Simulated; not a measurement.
Reactions of C₉H₁₀O, SMILES `C=COCc1ccccc1`.

Program: an electronic-structure code. Geometries: PBE0-D4/def2-TZVP. ΔE: electronic, gas phase. CCSD(T)/CBS adds triple-zeta CCSD(T) − MP2 to the extrapolated MP2 energy (def2 sets, frozen cores). This one scheme is used for every species. DFT in def2-TZVPP. B3LYP here is the variant with VWN-RPA as its local correlation; programs differ in this. For Ge, Se outer-core shells are correlated without core-valence functions, which leaves a few kJ/mol of doubt a bond. Scalar relativity is left out up to krypton. One conformer a species, not always the lowest.

```
                                                                           reaction  ωB97M-V (kJ/mol)  CCSD/CBS(def2) (kJ/mol)  B3LYP-D4 (kJ/mol)
                         `C=COCc1ccccc1` + `N=C[SeH]` → `C=C[Se]C=N` + `OCc1ccccc1`               -17                      -22                -16
                                        `C=COCc1ccccc1` + H₂ → `C=COC` + `c1ccccc1`               -58                      -62                -57
     `C=COCc1ccccc1` + `C[SiH2][NH][GeH3]` → `C[SiH2][N]([GeH3])c1ccccc1` + `C=COC`                 8                       13                  2
`C=COCc1ccccc1` + `N[SiH2]O[SiH](N)Cl` → `C=C[Si@@H](N)O[Si@H](N)Cl` + `OCc1ccccc1`               -64                      -69                -59
                                  `C=COCc1ccccc1` + CH₃NH₂ → `NCc1ccccc1` + `C=COC`               -13                      -11                -11
```

Task: Give the CCSD(T)/CBS values in the same order. (An estimate is asked.)

Result: the program gave: -24, -56, 7, -68, -12 kJ/mol.

Largest T1 diagnostic: 0.012, for `C=COC`.

Wall-clock times of runs on species here (2 to 23 atoms): PBE0-D4/def2-TZVPP single point (13 runs), 0.05 to 25 s each on 2 to 6 threads, plus one NVIDIA H100 GPU for 6 of the runs; PBE0-D4/def2-TZVP vibrational analysis (6 runs), 0.15 s to 9 min each on 2 to 4 threads, plus one NVIDIA H100 GPU for one of the runs. They ran on various AMD EPYC and Arm Neoverse processors (where recorded). Some hosts and some GPUs were shared with other jobs. The program was a development build.
